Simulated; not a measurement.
Reaction (redistribution): `NB(Cl)CF` + `[SiH3][CH2][GaH2]` → `FC[B](Cl)[GaH2]` + `NC[SiH3]`

Gas-phase electronic energies from the program, PBE0-D4/def2-TZVP geometries. CCSD(T)/CBS adds triple-zeta CCSD(T) − MP2 to the extrapolated MP2 energy (def2 sets, frozen cores). Functionals use def2-TZVPP. For Ga outer-core shells are correlated without core-valence functions, which leaves a few kJ/mol of doubt a bond. Scalar relativity is left out up to krypton. Each species was taken in one conformer, which may not be the lowest.

```tsv
species	PBE energy (Eh)
`NB(Cl)CF`	-679.90848
`[SiH3][CH2][GaH2]`	-2256.15102
`FC[B](Cl)[GaH2]`	-2549.66892
`NC[SiH3]`	-386.30873
```

Task: Work out ΔE.

Result: ΔE = (-2549.66892) + (-386.30873) − (-679.90848) − (-2256.15102) = 0.08185 Eh = +214.9 kJ/mol. CCSD(T)/CBS gives +228.0 kJ/mol.

Largest T1 diagnostic among the species: 0.013.

From r2SCAN to r2SCAN0 (25 % exact exchange), in def2-TZVPP and without D4, ΔE moves by +3.2 kJ/mol. Leaving LDA and LC-ωPBE aside and taking each functional with its dispersion term where it has one, the values, not all of them listed here, spread over 19.2 kJ/mol, from revPBE-D4 to r2SCAN0-D4. LDA lies +10.4 kJ/mol from PBE without D4.

Wall times of runs on species here (9 to 10 atoms): revPBE-D4/def2-TZVPP single point (4 runs), 1.6 to 3.5 s each; PBE0-D4/def2-TZVP vibrational analysis (4 runs), 81 s to 5.1 min each. They ran on 2 to 4 threads of various Arm Neoverse and Intel Xeon processors. The hosts were shared, and the program was a development build.
